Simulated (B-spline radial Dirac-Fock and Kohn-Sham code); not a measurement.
Model: Dirac-Fock (average of configuration) total-energy differences with a finite nucleus, the Breit interaction including its frequency dependence, and self-energy and vacuum-polarisation corrections. Program: an atomic code on a B-spline grid. The model has no electron correlation.

**Question.** Identify the element and charge state from the binding energies below (tabulated ground configuration; the least bound level is included).

```
level  binding energy (eV)
    K             140271.4
   L1              33502.5
   L2              32710.0
   L3              27641.2
   M1              13543.9
 M2,3              12374.3
```

**Answer.** Bk⁸⁴⁺: Z = 97 with 13 electrons, [Ne] 3s2 3p1. The hydrogen-like estimate √(E/Ry) = 101.5 for the K level lies 4.5 above Z (screening lowers it, relativity raises it); the outermost level, at 12374.3 eV, fixes the charge.

**Question.** An atom or ion in its tabulated ground configuration has these computed binding energies (the last is its least bound level). Which is it?

| level | binding energy (eV) |
| --- | --- |
| 1s | 11179.1 |
| 2s | 2076.2 |
| 2p1/2 | 1919.2 |
| 2p3/2 | 1891.2 |
| 3s | 761.4 |

**Answer.** Ga¹⁹⁺: Z = 31 with 12 electrons, [Ne] 3s2. The hydrogen-like estimate √(E/Ry) = 28.7 for the K level lies 2.3 below Z; the outermost level, at 761.4 eV, fixes the charge.

**Question.** Identify the element and charge state from the binding energies below (tabulated ground configuration; the least bound level is included).

```csv
level,binding energy (eV)
1s,16809.5
2s,3512.8
2p,3303.2
```

**Answer.** Rb²⁸⁺: Z = 37 with 9 electrons, [He] 2s2 2p5. The hydrogen-like estimate √(E/Ry) = 35.1 for the K level lies 1.9 below Z; the outermost level, at 3303.2 eV, fixes the charge.
